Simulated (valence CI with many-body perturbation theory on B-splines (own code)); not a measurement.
Questions on Md³⁵⁺

Level of theory: configuration interaction combined with many-body perturbation theory (CI+MBPT): six valence electrons over a frozen Dirac-Fock core [Kr] 4d10 4f14, radial functions for each j: 9 s, 9 p, 8 d, 6 f, 3 g, 1 h, with the one-electron correlation potential Σ1 (screened to all orders), the two-electron term Σ2, the three-electron term Σ3, Breit, model QED; selected single and double excitations, second order for the rest, scaled by the run's own slope (own B-spline code, finite nucleus).

The last digits are not significant, and no measured levels were compared; by estimate large intervals hold to a few tenths of a per cent, small ones and those within an open d or f shell to about a per cent. Among the levels kept, up to 330 cm⁻¹ of a level comes from second order outside the variational space, and about a tenth of that is noise between levels of different J, which matters for small intervals. The list stops below the first excitations out of the core.

Levels are named by their leading jj configuration (3d3/2^4 stands for four electrons in 3d with j = 3/2), which in mixed levels can hold well under half, so a name can repeat and another be missing.

Rates and lifetimes use the calculated energies. Strong lines usually hold to 10 to 20 %, long lifetimes can be off by a factor of two.

What is the ground level?

(5s^2 5p1/2^2 5p3/2^2) J=2, composition 68 % 5s²5p⁴ ³P + 32 % 5s²5p⁴ ¹D, g = 1.338.

Among levels below 2017900 cm⁻¹, which E1 lines absorb most strongly from the ground level?

to (5s^2 5p1/2^2 5p3/2 5d5/2) J=3 at 7.491 nm, f = 0.928; to (5s 5p1/2^2 5p3/2^3) J=2 at 5.712 nm, f = 0.338; to (5s 5p1/2^2 5p3/2^3) J=1 at 5.487 nm, f = 0.240.

Where does the other parity begin?

At (5s^2 5p1/2^2 5p3/2 5d3/2) J=2, 1060000 cm⁻¹.

How well does LS coupling describe the low levels?

Among the lowest 14 levels the leading LS term, summed over configurations, holds 55 % on average. For single configurations the figures are 54 % in LS and 97 % in jj coupling. Terms mix most in the J = 3 level at 1083100 cm⁻¹, where the leading one holds 28 %.

What are the static dipole polarisabilities of the lowest levels?

(5s^2 5p1/2^2 5p3/2^2) J=2 0.0923; (5s^2 5p1/2^2 5p3/2^2) J=0 0.0923 bohr³, of which the core gives 0.0153.

Name the longest-lived excited levels whose lifetime is computed, and their main decay.

(5s^2 5p1/2^2 5p3/2^2) J=0 at 52361 cm⁻¹ lives 214 ms, mostly by E2 to (5s^2 5p1/2^2 5p3/2^2) J=2; (5s^2 5p1/2^2 5p3/2 5d3/2) J=0 at 1075600 cm⁻¹ lives 97.2 μs, mostly by E1 to (5s^2 5p1/2 5p3/2^3) J=1; (5s^2 5p1/2^2 5p3/2 5d5/2) J=4 at 1252200 cm⁻¹ lives 15.5 μs, mostly by M1 to (5s^2 5p1/2^2 5p3/2 5d3/2) J=3.

What is the ionisation energy?

1243.2 eV; NIST lists 1250 ± 60 eV (theoretical).

The run behind this took 7.5 min of wall time on one thread of Intel Xeon at 2.3 GHz. The host was shared, so the time is rough.
